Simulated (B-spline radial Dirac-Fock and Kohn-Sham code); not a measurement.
# Energy-loss ionisation edge N2 of Ra

System: atomic radium, [Rn] 7s2. Level of theory: the first Born approximation with generalised oscillator strengths from a Dirac-Hartree-Slater potential (longitudinal and transverse terms; continuum final states only, so no white lines or fine structure); an atomic code on a B-spline grid. The edge is taken at 1058.0 eV (tabulated value).

Input file task.json (cfg lists n, l and occupation; rrms is the nuclear radius in fm):

```json
{"items": [{
  "Z": 88,
  "q": 0,
  "cfg": [[1, 0, 2], [2, 0, 2], [2, 1, 6], [3, 0, 2], [3, 1, 6], [3, 2, 10], [4, 0, 2], [4, 1, 6], [4, 2, 10], [4, 3, 14], [5, 0, 2], [5, 1, 6], [5, 2, 10], [6, 0, 2], [6, 1, 6], [7, 0, 2]],
  "A": 226,
  "rrms": 5.7211,
  "do": "eels",
  "beams": [[80, 5], [80, 10], [80, 20], [80, 50], [100, 20], [100, 50], [120, 5], [120, 20], [120, 100], [200, 5], [200, 50], [300, 5], [300, 20], [300, 50]],
  "edges": {"N2": 1058.0}
}]}
```

Command: `python xray2_run.py task.json out`

Partial cross sections σ(β, Δ) in barn, integrated over a window Δ above the edge and up to the collection semi-angle β, for parallel illumination:

```
E₀ (kV)  β (mrad)  Δ = 25 eV  Δ = 50 eV  Δ = 100 eV  Δ = 200 eV  Δ = 300 eV
     80         5       2.54       4.89        9.17        16.3        22.0
     80        10       7.02       13.6        25.7        46.5        63.5
     80        20       14.4       27.9        53.2        98.3         137
     80        50       27.2       53.0         103         197         282
    100        20       14.3       27.7        53.1        98.5         137
    100        50       25.6       49.9        97.0         187         269
    120         5       3.42       6.59        12.4        22.3        30.1
    120        20       14.1       27.4        52.6        98.0         137
    120       100          ?          ?           ?           ?           ?
    200         5       4.62       8.94        17.0        30.8        42.2
    200        50       22.0       42.7        83.4         164         240
    300         5       5.59       10.8        20.7        38.0        52.5
    300        20       13.4       26.0        50.4        95.7         136
    300        50       20.8       40.4        78.9         156         230
```

**Question.** Give the row for 120 kV and 100 mrad.

**Answer.** 34.9 b for 25 eV, 67.6 b for 50 eV, 132 b for 100 eV, 263 b for 200 eV, 390 b for 300 eV.

Values without a named source are computed, but for edge energies of neutral atoms, which are taken from tables.
